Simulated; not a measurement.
A set of 12 reactions (substitution), with CCSD(T)/CBS values in kJ/mol:

```json
{"reaction": "`[F][InH][CH2]I` + `O[SiH2]F` → `F[SiH2]OCI` + `[F][InH2]`", "ΔE": "88.1"}
{"reaction": "`CC(C)[O][Ga]([Br])[O][SiH3]` + `[OH][Zr]([OH])([OH])[Cl]` → `CC(C)[O][Zr]([OH])([OH])[Cl]` + `[OH][Ga]([Br])[O][SiH3]`", "ΔE": "-13.7"}
{"reaction": "`C[S][Mg][S]C` + `[NH2][Al]([Cl])[Cl]` → `C[NH][Al]([Cl])[Cl]` + `C[S][Mg][SH]`", "ΔE": "10.8"}
{"reaction": "`COB(C)OC` + `CNCO` → `CN(C)CO` + `COB(C)O`", "ΔE": "-38.3"}
{"reaction": "`C/C(S)=C/N` + `O[SiH](F)O[SiH2]F` → `CO[SiH](F)O[SiH2]F` + `N/C=C\\S`", "ΔE": "65.5"}
{"reaction": "`BC[SiH2]F` + `NBO` → `NBOC[SiH2]F` + BH₃", "ΔE": "140.8"}
{"reaction": "`C[CH2][MgH]` + `[CH3][GeH2][SeH]` → `[CH3][GeH2][Se]C` + `[CH3][MgH]`", "ΔE": "-18.5"}
{"reaction": "`C=CC[TeH]` + `CC=N` → `C/C=N\\C[TeH]` + `C=C`", "ΔE": "33.5"}
{"reaction": "`CC(C)CCS` + `C#CO` → `C#COCCS` + `CCC`", "ΔE": "35.9"}
{"reaction": "`O=CC(O)[SiH2]O` + CH₃OH → `COC(O)C=O` + `O[SiH3]`", "ΔE": "40.4"}
{"reaction": "`BOCCC` + `[O]=[V]([OH])([OH])[OH]` → `C[O][V](=[O])([OH])[OH]` + `BOCC`", "ΔE": "49.5"}
{"reaction": "`[SiH3]C1(Cl)C[SiH2]1` + HCl → `ClC1(Cl)C[SiH2]1` + SiH₄", "ΔE": "78.7"}
```

Calculated with an electronic-structure code (gas phase, PBE0-D4/def2-TZVP geometries, no zero-point term in ΔE). CBS: MP2 limit from def2 TZ/QZ plus the TZ coupled-cluster correction, frozen cores. This one scheme is used for every species. Double bonds are as drawn, so ΔE can hold a change between cis and trans. Functionals use def2-TZVPP. B3LYP here is the variant with VWN-RPA as its local correlation; programs differ in this. Elements past krypton have def2 core potentials. For Br, Ga, Ge, I, In, Mg, Se, Te, V, Zr outer-core shells are correlated without core-valence functions, which leaves a few kJ/mol of doubt a bond. Scalar relativity is left out up to krypton. Each species was taken in one conformer, which may not be the lowest.

Problem. Give the mean, mean absolute and largest difference (level minus CCSD(T)/CBS, kJ/mol) for: PBE-D4, r2SCAN-D4, B3LYP-D4, ωB97X-V, ωB97M-V, B2PLYP, r2SCAN, PBE0, B3LYP, SCS-MP2/def2-TZVPP, CCSD/def2-TZVPP, CCSD(T)/def2-TZVPP, HF/CBS(def2), CCSD/CBS(def2). (Estimate.)

Solution. Computed: 
```tsv
level	mean	mean absolute	largest
PBE-D4	-2.6	5.4	-21.5
r2SCAN-D4	-2.1	4.6	-18.2
B3LYP-D4	-5.3	6.6	-25.0
ωB97X-V	-4.3	5.4	-19.2
ωB97M-V	-1.9	2.9	-15.1
B2PLYP	-3.8	5.0	-11.9
r2SCAN	-2.1	4.9	-17.3
PBE0	-1.2	4.8	-15.4
B3LYP	-5.4	8.1	-20.6
SCS-MP2/def2-TZVPP	-2.6	2.9	-6.7
CCSD/def2-TZVPP	-2.0	3.4	-7.7
CCSD(T)/def2-TZVPP	-2.1	2.4	-6.5
HF/CBS(def2)	-7.4	12.7	-23.7
CCSD/CBS(def2)	0.1	1.4	2.4
```

The largest T1 diagnostic in the set is 0.032, for `[O]=[V]([OH])([OH])[OH]` (customary mark 0.02).

CCSD(T)/CBS is a level of theory with its own doubt, and the functionals carry their triple-zeta basis error, so these figures describe this set and don't rank the functionals.

Wall-clock times of runs on species here (2 to 18 atoms): PBE-D4/def2-TZVPP single point (48 runs), 0.25 to 17 s each on 2 to 4 threads, plus one NVIDIA H100 GPU for 7 of the runs; B3LYP-D4/def2-TZVPP single point (48 runs), 0.25 to 28 s each on 2 to 4 threads, plus one NVIDIA H100 GPU for 7 of the runs; wB97M-V/def2-TZVPP single point (48 runs), 0.8 to 41 s each on 2 to 4 threads, plus one NVIDIA H100 GPU for 7 of the runs; PBE0-D4/def2-TZVP vibrational analysis (32 runs), 1.5 s to 7.1 min each on 2 to 4 threads, plus one NVIDIA H100 GPU for 2 of the runs. They ran on various AMD EPYC, Arm Neoverse and Intel Xeon processors (where recorded). Some hosts and some GPUs were shared, so the times are rough. The program was a development build.
